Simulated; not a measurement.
Reactions of CH3ClO2Si, SMILES `O[Si]1(Cl)CO1`.

Gas-phase electronic energies from the program, PBE0-D4/def2-TZVP geometries. CCSD(T)/CBS is the MP2 limit (def2-TZVPP, def2-QZVPP) plus CCSD(T) − MP2 in def2-TZVPP, frozen cores. This one scheme is used for every species, atoms too. Double bonds are as drawn, so ΔE can hold a change between cis and trans. Functionals use def2-TZVPP. No spin–orbit coupling; open shells (•) take unrestricted orbitals. Spin–orbit coupling would lower the free atoms: a little for C, Cl, O, Si. def2 core potentials past Kr. Bonds to I, Sn are less sure, by a few kJ/mol each and by 10 to 20 or more in all where they break to atoms, as the def2 sets lack core-valence functions. Each species was taken in one conformer, which may not be the lowest.

```
                                                        reaction  B2PLYP (kJ/mol)  r2SCAN-D4 (kJ/mol)
                  `O[Si]1(Cl)CO1` → C• + Cl• + 3 H• + 2 O• + Si•             3078                3143
`O[Si]1(Cl)CO1` + `[NH2][AlH2]` → `[AlH2][NH][Si]1(Cl)CO1` + H₂O               32                  30
                    `O[Si]1(Cl)CO1` + H–F → `O[Si]1(F)CO1` + HCl              -49                 -46
                         `O[Si]1(Cl)CO1` → `O[Si@@H]1O[C@@H]1Cl`              143                 143
       `O[Si]1(Cl)CO1` + `F/C=C\I` → `F[Si]1(Cl)CO1` + `O/C=C\I`              -60                 -62
          `O[Si]1(Cl)CO1` + `[SnH4]` → `O[Si]1([SnH3])CO1` + HCl               82                  81
                   `O[Si]1(Cl)CO1` + NH₃ → `N[Si]1(Cl)CO1` + H₂O               36                  35
```

(1) Give the CCSD(T)/CBS values in the same order. (Best estimate.)

Largest T1 diagnostic: 0.014, for `O[Si]1([SnH3])CO1`.

Results:

(1) Computed: 3133, 22, -43, 145, -62, 74, 31 kJ/mol.

Wall-clock times of runs on species here (2 to 11 atoms): PBE0-D4/def2-TZVPP single point (15 runs), 0.15 to 4.7 s each; r2SCAN-D4/def2-TZVPP single point (15 runs), 0.45 to 8 s each; MP2/def2-QZVPP single point (9 runs), 11 to 27 s each; PBE0-D4/def2-TZVP vibrational analysis (12 runs), 0.8 s to 3.1 min each. They ran on 2 to 4 threads of various AMD EPYC, Arm Neoverse and Intel Xeon processors (where recorded). Some hosts were shared, and the program was a development build.
